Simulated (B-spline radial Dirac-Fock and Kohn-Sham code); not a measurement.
# Fr⁺: non-radiative channels of the 2s vacancy

System: Fr⁺, configuration 1s2 2s2 2p6 3s2 3p6 3d10 4s2 4p6 4d10 4f14 5s2 5p6 5d10 6s2 6p6, inside a Watson sphere of charge -1 and radius 1.8 Å (a model of the Madelung potential; inside it an electron's potential energy is raised by 8.0 eV).

Input of the calculation (task.json; shells as n, l, electrons):

```json
{"items": [{
  "Z": 87,
  "q": 1,
  "cfg": [[1, 0, 2], [2, 0, 2], [2, 1, 6], [3, 0, 2], [3, 1, 6], [3, 2, 10], [4, 0, 2], [4, 1, 6], [4, 2, 10], [4, 3, 14], [5, 0, 2], [5, 1, 6], [5, 2, 10], [6, 0, 2], [6, 1, 6]],
  "A": 223,
  "rrms": 5.6951,
  "watson": [-1, 1.8],
  "do": ["binding", "quiet", "decay"],
  "holes": ["K", "L1", "L2", "L3", "M1", "M2", "M3", "M4", "M5", "N1", "N2", "N3", "N4", "N5", "N6", "N7"]
}]}
```

Command: `python xray_run.py task.json out`

Model: a relativistic independent-particle model: LDA orbitals of the hole state, radiative multipoles to third order, Auger rates from the Coulomb interaction with a continuum orbital, Dirac-Fock energies. Program: a radial finite-basis atomic code. Kinetic energies are configuration averages from the vacuum level; the two-hole energies are estimated from single-hole states.

```csv
transition,kinetic energy (eV),width (meV),share (%)
L1-L3M4,352.4,3440,25.7
L1-L2N7,446.0,271,2.0
L1-L3M5,497.3,4320,32.3
L1-L3N1,2404.4,252,1.9
L1-L3N4,2960.5,475,3.6
L1-L3N5,2994.2,570,4.3
L1-L3N6,3312.8,350,2.6
L1-L3N7,3320.8,427,3.2
L1-M1M3,10249.9,234,1.7
L1-M4M5,12414.3,304,2.3
```

Coster-Kronig rates are the weakest part of this model and often come out 1.5 to 2.5 times too large. The listed channels hold 80 % of the non-radiative rate. Summed by principal shells, of 13.4 eV in all: LLM 58.0 %, LLN 22.1 %, LMM 10.3 %, LMN 4.3 %, LLO 3.5 %, LMO 0.8 %.
